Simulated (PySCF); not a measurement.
C3H9In, charge -1, doublet, geometry from GFN2-xTB (such geometries of metal compounds can be far from the true shape) (a state made from the parent by changing its charge; the spin is typed, not shown lowest) (all electrons, no relativity) (a gas-phase anion, which may not be bound at this level); CASSCF(7,9)/STO-3G run with PySCF.

Starting point, a job that works:

Input for PySCF:
```python
from pyscf import gto, scf, mcscf
import numpy

mol = gto.M(
    atom='''
In    0.24379966   -0.15635649   -0.25331884
C    -1.77895427   -1.33023259    0.06897927
H    -2.38389583   -1.41212905   -0.83985142
H    -2.36345141   -0.76614264    0.80224717
H    -1.64296660   -2.34169681    0.46515739
C    -0.50521862    2.02323448   -0.76210549
H     0.29896422    2.76487075   -0.80588330
H    -1.18537981    2.32351207    0.04089492
H    -1.06093947    2.08543856   -1.70338163
C     1.08317222    0.07702506    1.94168616
H     1.94630636    0.74730877    2.00735554
H     1.36844812   -0.87208557    2.40691470
H     0.28273490    0.51223054    2.54781001
''',
    basis='sto-3g',
    charge=-1,
    spin=1,
    verbose=4,
)

mf = scf.ROHF(mol)
mf.kernel()
mc = mcscf.CASSCF(mf, 9, 7)
mc.fix_spin_(ss=0.75)
mc.kernel()
occ = numpy.linalg.eigvalsh(mc.fcisolver.make_rdm1(mc.ci, mc.ncas, mc.nelecas))[::-1]
ss = mc.fcisolver.spin_square(mc.ci, mc.ncas, mc.nelecas)[0]
print('natural occupations', occ.round(4), ' <S^2>', round(ss, 4))
```

It converges to -5800.21243 Eh.

Edit:
```diff
 mf.kernel()
-mc = mcscf.CASSCF(mf, 9, 7)
+mc = mcscf.CASSCF(mf, 7, 9)
 mc.fix_spin_(ss=0.75)
```

Problem. What happens when this is run?

Solution. The numbers of orbitals and electrons are swapped; PySCF takes orbitals first. The run ends without an error, but with the wrong result: -5800.19781 Eh against -5800.21243 Eh for the correct input (9.17 kcal/mol).

Edit:
```diff
 mc.fix_spin_(ss=0.75)
+mc.max_cycle_macro = 1
 mc.kernel()
```

Problem. What does the program do after this edit?

Solution. max_cycle_macro is too small. The run doesn't converge: `1-step CASSCF not converged,   1 macro ( 21 JK   4 micro) steps`.

Edit:
```diff
 mf.kernel()
-mc = mcscf.CASSCF(mf, 9, 7)
+mc = mcscf.CASSCF(mf, 9, 8)
 mc.fix_spin_(ss=0.75)
```

Problem. What does the program do after this edit?

Solution. The active electrons leave an odd number for the core. The run stops with an error: `AssertionError`.
